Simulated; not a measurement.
Reactions of C3H9ClSi, SMILES `C[SiH](C)CCl`.

Isolated molecules relaxed with PBE0-D4/def2-TZVP; ΔE leaves out vibrations. CBS: MP2 limit from def2 TZ/QZ plus the TZ coupled-cluster correction, frozen cores. This one scheme is used for every species. DFT in def2-TZVPP. Elements past krypton have def2 core potentials. For Br, I, Sn outer-core shells are correlated without core-valence functions, which leaves a few kJ/mol of doubt a bond. Scalar relativity is left out up to krypton. One conformer a species, not always the lowest.

```json
{"reaction": "`C[SiH](C)CCl` + `[NH2][AlH2]` → `C[SiH](C)[NH][AlH2]` + `CCl`", "PBE0-D4 (eV)": "-0.60", "CCSD(T)/CBS(def2) (eV)": "-0.64"}
{"reaction": "`C[SiH](C)CCl` + `C[SiH](Cl)[SnH3]` → `C[SiH](Cl)CCl` + `C[SiH](C)[SnH3]`", "PBE0-D4 (eV)": "-0.05", "CCSD(T)/CBS(def2) (eV)": "-0.06"}
{"reaction": "`C[SiH](C)CCl` → `CC(C)[SiH2]Cl`", "PBE0-D4 (eV)": "-0.74", "CCSD(T)/CBS(def2) (eV)": "-0.78"}
{"reaction": "`C[SiH](C)CCl` + `BO[SiH](C)F` → `BO[SiH](C)C` + `C[SiH](F)CCl`", "PBE0-D4 (eV)": "0.11", "CCSD(T)/CBS(def2) (eV)": "0.12"}
{"reaction": "`C[SiH](C)CCl` + HI → `C[SiH](C)I` + `CCl`", "PBE0-D4 (eV)": "-1.05", "CCSD(T)/CBS(def2) (eV)": "-1.06"}
{"reaction": "`C[SiH](C)CCl` + H–F → `C[SiH](F)CCl` + CH₄", "PBE0-D4 (eV)": "-1.43", "CCSD(T)/CBS(def2) (eV)": "-1.49"}
{"reaction": "`C[SiH](C)CCl` + `CCB(F)S` → `C[SiH](S)CCl` + `CCB(C)F`", "PBE0-D4 (eV)": "0.05", "CCSD(T)/CBS(def2) (eV)": "0.04"}
{"reaction": "`C[SiH](C)CCl` + H₂S → `C[SiH](S)CCl` + CH₄", "PBE0-D4 (eV)": "-0.72", "CCSD(T)/CBS(def2) (eV)": "-0.70"}
{"reaction": "`C[SiH](C)CCl` → `C[SiH2]CCCl`", "PBE0-D4 (eV)": "0.41", "CCSD(T)/CBS(def2) (eV)": "0.41"}
{"reaction": "`C[SiH](C)CCl` + `FC([SiH3])Br` → `C[SiH](C)Br` + `FC([SiH3])CCl`", "PBE0-D4 (eV)": "-1.35", "CCSD(T)/CBS(def2) (eV)": "-1.36"}
```

Largest T1 diagnostic: 0.012, for `BO[SiH](C)F`.

Wall-clock times of runs on species here (2 to 15 atoms): PBE0-D4/def2-TZVPP single point (23 runs), 0.15 to 4.2 s each on 2 to 4 threads, plus one NVIDIA H100 GPU for one of the runs; CCSD(T)/def2-TZVPP single point (23 runs), 0.25 s to 11 min each on 2 to 4 threads, plus one NVIDIA H100 GPU for one of the runs. They ran on various AMD EPYC, Arm Neoverse and Intel Xeon processors (where recorded). Some hosts and some GPUs were shared, so the times are rough. The program was a development build.
